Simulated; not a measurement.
Complexes of Fe with 5 d electrons: PBE-D4/def2-SVP single points on relaxed structures, gas phase. HOMO and LUMO are taken over both spins. Levels of anions in sets without diffuse functions are rough. Names give formal oxidation states. The structures are stationary points that may keep the symmetry of their start. Remarks come from the PBE and PBE0 runs and from stability tests at other levels; not every state was tested.

```csv
species,atoms,state,geometry,HOMO (eV),LUMO (eV),gap (eV),point group (within 0.1 Å),remarks
FeCl3,4,sextet,r2SCAN-D4/def2-SVP,-7.03,-6.18,0.85,D3h,–
cis-[FeF2(H2O)4]+ (FeO4F2H8⁺),15,sextet,PBE-D4/def2-SVP,-10.54,-9.29,1.25,–,–
FeBr3,4,sextet,r2SCAN-D4/def2-SVP,-6.77,-5.96,0.81,D3h,–
trans-[FeCl2(acac)2]- (C10H14Cl2FeO4⁻),31,sextet,PBE-D4/def2-SVP,-0.92,-0.10,0.82,–,doublet lower at PBE
fac-FeCl3(THF)3 (C12H24Cl3FeO3),43,sextet,PBE-D4/def2-SVP,-5.47,-4.16,1.30,–,–
cis-[FeBr2(NCMe)4]+ (C8H12Br2FeN4⁺),27,sextet,PBE-D4/def2-SVP,-8.27,-7.43,0.84,–,doublet lower at PBE
Fe(3-CNacac)3 (C18H18FeN3O6),46,doublet,PBE-D4/def2-SVP,-5.11,-4.69,0.41,–,–
```

Task: Estimate the rows for [FeCp(C5H4CCH)]+ (C12H10Fe⁺) (doublet, PBE-D4/def2-SVP geometry); cis-[Fe(NCS)2(en)2]+ (C6H16FeN6S2⁺) (sextet, r2SCAN-D4/def2-SVP geometry); mer-FeBr3(NCMe)3 (C6H9Br3FeN3) (doublet, PBE-D4/def2-SVP geometry).

Result: 
```
                            species  atoms    state            geometry  HOMO (eV)  LUMO (eV)  gap (eV)  point group (within 0.1 Å)               remarks
       [FeCp(C5H4CCH)]+ (C12H10Fe⁺)     23  doublet     PBE-D4/def2-SVP      -9.60      -9.13      0.47                           –                     –
cis-[Fe(NCS)2(en)2]+ (C6H16FeN6S2⁺)     31   sextet  r2SCAN-D4/def2-SVP      -8.45      -7.37      1.09                          C2  doublet lower at PBE
     mer-FeBr3(NCMe)3 (C6H9Br3FeN3)     22  doublet     PBE-D4/def2-SVP      -4.26      -3.78      0.48                           –                     –
```

The gap (eV) runs from 0.41 (Fe(3-CNacac)3) to 1.30 (fac-FeCl3(THF)3).

Cost: 30 of the runs behind this (inputs of 4 to 46 atoms) needed 1.9 s to 2.6 min of wall time each (median 16 s), on 2 to 8 threads of various AMD EPYC, Arm Neoverse and Intel Xeon processors, plus one NVIDIA H100 GPU for 15 of the runs. For example: PBE-D4/def2-SVP single point (10 runs, 4 to 46 atoms), 1.9 to 13 s each on 2 to 8 threads, plus one NVIDIA H100 GPU for 5 of the runs; PBE-D4/def2-SVP relaxation (7 runs, 15 to 46 atoms), 14 s to 2 min each on 2 to 8 threads, plus one NVIDIA H100 GPU for 4 of the runs. This isn't a like-for-like benchmark. The hosts and some GPUs were shared, and the program was a development build.
